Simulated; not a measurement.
All-electron atom: Tm45+ in [Ne] 3s1 3p6 3d6 4p1 (not the ground configuration).

All-electron calculation, Dirac Kohn-Sham, PBE, spin-unpolarised, spherical densities, point nucleus; open shells are shared between the two j in proportion to 2j + 1. Program: a radial shooting solver on a logarithmic mesh with Libxc functionals.

Energy parts (hartree):
total: -11894.4424
kinetic: 13302.8006
electron-nucleus: -26977.8088
Hartree: 1972.5203
exchange-correlation: -191.9545

Orbitals (lengths in bohr, moments of r in powers of bohr; <r^-3> diverges for s and p1/2):
orbital,occ.,eigenvalue (hartree),<r^-3>
1s1/2,2,-2272.109,-
2s1/2,2,-460.0856,-
2p1/2,2,-443.5789,-
2p3/2,4,-407.1834,12960
3s1/2,1,-166.0610,-
3p1/2,2,-159.2857,-
3p3/2,4,-150.7114,3191
3d3/2,2.4,-140.0393,554.9
3d5/2,3.6,-138.0812,483.9
4s1/2,0,-83.63141,-
4p1/2,0.333333,-80.72127,-
4p3/2,0.666667,-77.67415,1157
4d3/2,0,-73.26316,202.1
4d5/2,0,-72.55839,174.7
4f5/2,0,-68.08931,49.14
4f7/2,0,-67.85610,47.66
5p1/2,0,-48.97606,-
5p3/2,0,-47.52640,555.7

The highest occupied level is 4p3/2 at -2113.6 eV. The configuration is held as typed, so some empty levels lie below it. The density falls to 0.001 e/bohr^3 at r = 0.93 bohr. Summed over all electrons, <r^2> = 0.8459 bohr^2, which gives a Langevin (diamagnetic) susceptibility term of -0.67 x 10^-6 cm^3/mol.

Run time: the calculation behind this needed 0.1 s of wall time on one thread (processor not recorded).
